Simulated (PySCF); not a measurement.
# What settings do to a single point of Pb(OH)4

The sound run of Pb(OH)4 (singlet) uses PySCF 2.14.0, RKS BP86, Pb def2-SVP with ECP60, O def2-SVP, H def2-SVP; non-relativistic Hamiltonian with scalar-relativistic core potentials where named; density fitting; no spin-orbit coupling, grid (50, 194), threshold 1e-8 Eh and 55 cycles, at the relaxed geometry:

```xyz
9

Pb    0.0511    0.4006    0.0044
O     0.0489   -1.1320    1.4733
H    -0.4672   -0.7637    2.2235
O     0.2854   -0.5808   -1.8623
H    -0.1203   -1.4676   -1.7415
O     1.6012    1.8468    0.0905
H     2.3451    1.4624   -0.4231
O    -1.7524    1.4793    0.3017
H    -1.5794    2.3730   -0.0665
```

There Pb1 has a Mulliken charge of 0.86 e and the dipole about the centre of mass is 0.04 D. Each run below changes one thing and starts from free metal ions and neutral atoms unless it says otherwise; with 55 cycles, smearing, a level shift and second-order steps follow where DIIS fails, and their cycles count. Energy shifts count from the sound run.

```tsv
change	outcome	cycles	energy shift (eV)	largest force component (eV/Å)	charge on Pb1 (e)	dipole about the centre of mass (D)
threshold 1e-05	converged	8	0.0001	0.03	0.86	0.04
grid (15, 26)	converged	12	4.33	3.25	0.85	0.44
charge changed by +1, spin kept, limit 77 cycles	refused	–	–	–	–	–
```

**Question.** How does the run with this change end: start from a density of up to 30 smeared cycles (not counted)?

**Answer.** outcome converged, cycles 9, energy shift (eV) 0.0000, largest force component (eV/Å) 0.02, charge on Pb1 (e) 0.86, dipole about the centre of mass (D) 0.04.

Unsound on purpose, so not properties of the compound: grid (15, 26).

Forces carry noise of the integration grid, about 0.01 to 0.03 eV/Å.

Timing: 5 of the runs behind this (PySCF; inputs of 9 atoms) needed 3.4 s to 3.6 min of wall time each (median 4.3 s), on 2 threads of Arm Neoverse V1. The hosts were shared with other jobs.
